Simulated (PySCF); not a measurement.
# How methods differ on the excitation energy of Po²⁺

Po²⁺ [Xe] 4f14 5d10 6s2 6p2 (3P) → Po²⁺ [Xe] 4f14 5d10 6s1 6p3 (5S), as a difference of total energies. Calculation: PySCF 2.14, in x2c-TZVPPall with one added diffuse shell each of s, p, d, f type (12s8p7d4f, 99 functions); scalar relativity by spin-free X2C-1e. Correlated levels: valence: [Xe] 4f14 5d10 frozen. The calculations carry no spin-orbit coupling.

```
           method  excitation energy (eV)
              UHF                   7.885
    MP2 (valence)                   8.554
SCS-MP2 (valence)                   8.853
   CCSD (valence)                   8.708
CCSD(T) (valence)                   8.725
```

Question: How much does correlation contribute at CCSD(T) (valence)?

Answer: 8.725 − (7.885) = 0.840 eV, measured against UHF.

Spin-orbit coupling is strong in these open shells (close to jj coupling). The scalar numbers leave it out and a first-order estimate fails, so it can dominate the gap to the real levels.
